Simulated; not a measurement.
All-electron atom: the neodymium ion Nd4+ in [Xe] 4f2 (the NIST ground configuration).

Calculated with a radial shooting solver on a logarithmic mesh with Libxc functionals: Dirac Kohn-Sham, LDA (Slater exchange, Perdew-Wang correlation), spin-unpolarised, spherical densities, point nucleus; open shells are shared between the two j in proportion to 2j + 1.

Energy parts (hartree):
| part | energy |
|---|---|
| total | -9620.0367 |
| kinetic | 10373.7375 |
| electron-nucleus | -23409.2229 |
| Hartree | 3629.7763 |
| exchange-correlation | -214.3276 |

Orbitals (lengths in bohr, moments of r in powers of bohr; r(max) is where P^2 peaks):
\begin{tabular}{lrrrrr}
orbital & occ. & eigenvalue (hartree) & <r^2> & r(max) & <1/r> \\ \hline
1s1/2 & 2 & -1593.839 & 0.0007609 & 0.01511 & 66.01 \\
2s1/2 & 2 & -259.3264 & 0.01199 & 0.08573 & 15.62 \\
2p1/2 & 2 & -245.5266 & 0.008759 & 0.06509 & 15.61 \\
2p3/2 & 4 & -226.4420 & 0.01001 & 0.07055 & 14.03 \\
3s1/2 & 2 & -57.80720 & 0.08117 & 0.2443 & 5.655 \\
3p1/2 & 2 & -51.90443 & 0.07613 & 0.2310 & 5.573 \\
3p3/2 & 4 & -48.09793 & 0.08351 & 0.2428 & 5.176 \\
3d3/2 & 4 & -37.78154 & 0.06771 & 0.1941 & 5.048 \\
3d5/2 & 6 & -36.95841 & 0.06979 & 0.1974 & 4.948 \\
4s1/2 & 2 & -13.00582 & 0.4134 & 0.5646 & 2.366 \\
4p1/2 & 2 & -10.77252 & 0.4380 & 0.5716 & 2.264 \\
4p3/2 & 4 & -9.92990 & 0.4778 & 0.5966 & 2.131 \\
4d3/2 & 4 & -6.24516 & 0.5556 & 0.6108 & 1.919 \\
4d5/2 & 6 & -6.09424 & 0.5710 & 0.6189 & 1.886 \\
5s1/2 & 2 & -3.05734 & 2.183 & 1.281 & 0.9588 \\
5p1/2 & 2 & -2.40346 & 2.634 & 1.382 & 0.8655 \\
5p3/2 & 4 & -2.26258 & 2.873 & 1.446 & 0.8212 \\
4f5/2 & 0.857143 & -1.85180 & 1.000 & 0.6334 & 1.418 \\
4f7/2 & 1.14286 & -1.83275 & 1.016 & 0.6377 & 1.407 \\
5d3/2 & 0 & -1.34592 & 4.686 & 1.786 & 0.6331 \\
5d5/2 & 0 & -1.32846 & 4.797 & 1.810 & 0.6247 \\
6s1/2 & 0 & -1.11370 & 9.802 & 2.823 & 0.4401 \\
\end{tabular}

The highest occupied level is 4f7/2 at -49.872 eV. Summed over all electrons, <r^2> = 33.83 bohr^2, which gives a Langevin (diamagnetic) susceptibility term of -26.8 x 10^-6 cm^3/mol. The density falls to 0.001 e/bohr^3 at r = 3.23 bohr.

The calculation behind this took 0.17 s of wall time on one thread (processor not recorded).
